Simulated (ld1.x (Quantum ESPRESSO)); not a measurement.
## Building the RRKJ potential for Dy (Z = 66) (PBEsol, scalar-relativistic).

Dy (Z = 66), norm-conserving RRKJ (Kleinman–Bylander form), made with ld1.x (Quantum ESPRESSO) 7.5 (PBEsol, scalar-relativistic). Core [Kr] 4d10, reference 4f10 5s2 5p6 5d0 6s2 6p0. Waves: 5p (bound): rc 2.05 bohr; 5d (bound, empty): rc 2.55 bohr; 4f (bound): rc 1.40 bohr; 5s (bound): rc 1.80 bohr. Local part: the s channel. Core correction: Bessel-smoothed model core inside 1.15 bohr. rho0 = 0.001.

Occupied shells without a wave of their own: 6s. They enter only through the test configuration that unscreens the potential, and ld1.x also counts them in the model core charge.

Task: Does the generator finish with these settings?

Result: Yes, a potential is produced.

Task: Estimate the cutoffs (Ry, on a coarse ladder) from which the occupation-weighted sum of valence levels, in a spherical-Bessel basis at the reference potential, stays within 10 and 1 mRy of its value at 400 Ry.

Result: 160 Ry and 230 Ry.

Task: What does a ghost test show?

Result: No extra level below or beside the all-electron valence levels (p, d, f, s tested).

Task: Which valence shell sets the plane-wave cutoff?

Result: 4f: its level needs 160 Ry to come within 1 mRy, against 50 Ry for 5s.

No test is counted, since the test run did not reproduce the reference configuration.

ld1.x takes every shell without a wave as core, so the model core holds the 6s electrons as well and exchange and correlation see them twice. This cancels in the reference configuration, but the file is broken for other ones, and its errors say nothing about a proper core correction.

Timing: the calculation behind this took 5 s on one thread (processor not recorded).
